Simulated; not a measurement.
Someone proposes this structure and relaxes it. C3H8Si (intended: SMILES C/C=C\[SiH3]), torsions set: H5-C1-C2-C3 = -60 deg, C2-C3-Si4-H10 = -60 deg.

```xyz
12

C     -0.5992    -1.3556    -0.6471
C     -0.7779     0.1081    -0.9299
C     -0.1589     1.0779    -0.2384
Si     1.0102     0.7693     1.1694
H      0.4689    -1.6315    -0.7704
H     -0.9061    -1.5831     0.3953
H     -1.2051    -1.9580    -1.3562
H     -1.4446     0.3945    -1.7380
H     -0.3441     2.1126    -0.5085
H      0.3099     0.0415     2.2380
H      1.4977     2.0548     1.6908
H      2.1491    -0.0304     0.6950
```
Charge 0, spin multiplicity 1.

### Question
Does this structure survive relaxation with PBE0/def2-TZVP, restricted, and what comes out?

### Answer
After 7 energy evaluations the energy has fallen by 1.09 kcal/mol and the intended bonds are there. The end point (Cs): first-order saddle, 164i cm⁻¹. The set torsions now read -60, -60°. The lowest imaginary mode moves mainly H5, H6, H7. The symmetry of the start probably held the run here.
Displaced along the imaginary mode, the structure relaxes by a further 1.39 kcal/mol and now the bonds are those of the previous point (now against before: another conformation, C–C–C–H torsions 0/121/122/180° against 59/60/180°). The end point (C1, close to Cs): not proven a minimum (small imaginary modes left: 10i cm⁻¹). The set torsions now read 0, -62°.

Final geometry:
Bond lengths (Å): C1–C2 1.489, C1–H5 1.092, C1–H6 1.095, C1–H7 1.095, C2–C3 1.334, C2–H8 1.090, C3–Si4 1.865, C3–H9 1.088, Si4–H10 1.489, Si4–H11 1.487, Si4–H12 1.489; angles (°): C2–C1–H5 112.5, C2–C1–H6 110.7, C2–C1–H7 110.7, H5–C1–H6 108.1, H5–C1–H7 108.1, H6–C1–H7 106.5, C1–C2–C3 126.2, C1–C2–H8 115.1, C3–C2–H8 118.8, C2–C3–Si4 125.7, C2–C3–H9 117.2, Si4–C3–H9 117.1, C3–Si4–H10 111.9, C3–Si4–H11 108.9, C3–Si4–H12 112.0, H10–Si4–H11 108.2, H10–Si4–H12 107.4, H11–Si4–H12 108.3.

Bonds are judged by distance (1.2 times the sum of covalent radii, 1.32 for bridging hydrogen, 1.5 where pieces are held stiffly; atoms across a flat four-ring of two O, N, S or halogen bridges, and doubly bridged s-block atoms, are not joined).
